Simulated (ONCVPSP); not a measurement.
## thorium (Th): excitation energies, all-electron against ONCV

ONCVPSP 4.0.1 input, shortened (lines: element, Z, core and valence counts, functional; n l f; lmax; l rc ep ncon nbas qcut; lloc lpopt rc5 dvloc0; l nproj debl; icmod fcfact rcfact), PBE, scalar-relativistic:

```
  Th 90.00   13    4        4      upf
    1    0    2.00
    2    0    2.00
    2    1    6.00
    3    0    2.00
    3    1    6.00
    3    2   10.00
    4    0    2.00
    4    1    6.00
    4    2   10.00
    4    3   14.00
    5    0    2.00
    5    1    6.00
    5    2   10.00
    6    0    2.00
    6    1    6.00
    6    2    2.00
    7    0    1.00
    3
    0    2.65    0.00    5    9    4.10
    1    2.65    0.00    3    6    5.70
    2    3.25    0.00    4    8    5.40
    3    2.75    0.02    4    8    4.20
    1    5    2.65    0.00
    0    2    2.10
    1    0    3.50
    2    3    1.20
    3    2    1.20
    1    0.15    0.00
```

In the f channel the program set the typed energies aside and used -0.360, 0.840 Ha.

Energies are relative to the spin-unpolarised reference configuration 6s2 6p6 6d2 7s1; without spin polarisation the order of configurations can differ from experiment.

```json
{"valence configuration": "6s2 6p6 6d2 7s2", "charge": "0", "ΔE all-electron (eV)": "-6.886", "error AE − PS (meV)": "+0.1"}
{"valence configuration": "6s2 6p6 6d2 7s0", "charge": "+2", "ΔE all-electron (eV)": "12.183", "error AE − PS (meV)": "-7.7"}
{"valence configuration": "6s2 6p6 6d1 7s0", "charge": "+3", "ΔE all-electron (eV)": "31.001", "error AE − PS (meV)": "-2.7"}
{"valence configuration": "5f1 6s2 6p6 6d1 7s2", "charge": "0", "ΔE all-electron (eV)": "-6.705", "error AE − PS (meV)": "+419"}
```

Time and hardware: the ONCVPSP run behind this took 5.3 s on one thread (processor not recorded).
